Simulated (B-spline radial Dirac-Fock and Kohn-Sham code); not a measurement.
Model: configuration-average Dirac-Fock orbitals. Program: a radial B-spline solver.

**Question.** This computed X-ray form factor belongs to an atom or ion in its tabulated ground configuration. Which?

```
sin θ/λ (Å⁻¹)      f₀
         0.16  70.656
          0.2  68.926
         0.31  63.059
         0.71  41.988
         1.09  30.006
         1.34  24.456
         1.66  19.406
         3.14  10.700
         4.79   5.950
```

**Answer.** Rn¹²⁺, with 74 electrons in [Xe] 4f14 5d6. f₀ tends to the number of electrons as s goes to zero, which the first rows give only roughly, and the rate of fall reflects the nuclear charge, 86.

**Question.** This computed X-ray form factor belongs to an atom or ion in its tabulated ground configuration. Which?

```tsv
sin θ/λ (Å⁻¹)	f₀
0.15	14.976
0.3	14.906
0.7	14.501
0.8	14.354
1	14.014
1.2	13.618
1.4	13.177
2.5	10.429
6	5.320
```

**Answer.** Pa⁷⁶⁺, with 15 electrons in [Ne] 3s2 3p3. f₀ tends to the number of electrons as s goes to zero, which the first rows give only roughly, and the rate of fall reflects the nuclear charge, 91.

**Question.** This computed X-ray form factor belongs to an atom or ion in its tabulated ground configuration. Which?

```csv
sin θ/λ (Å⁻¹),f₀
0.15,9.538
0.25,8.793
0.3,8.332
0.4,7.312
0.45,6.786
0.7,4.428
1.8,1.369
2.5,1.054
3,0.864
```

**Answer.** Si⁴⁺, with 10 electrons in [He] 2s2 2p6. f₀ tends to the number of electrons as s goes to zero, which the first rows give only roughly, and the rate of fall reflects the nuclear charge, 14.

**Question.** This computed X-ray form factor belongs to an atom or ion in its tabulated ground configuration. Which?

```
sin θ/λ (Å⁻¹)      f₀
          0.2  45.942
          0.3  43.573
         0.35  42.144
          0.5  37.276
          0.9  24.961
            1  22.732
            2  12.760
          3.5   5.998
            6   3.402
```

**Answer.** Er²⁰⁺, with 48 electrons in [Kr] 4d10 4f2. f₀ tends to the number of electrons as s goes to zero, which the first rows give only roughly, and the rate of fall reflects the nuclear charge, 68.
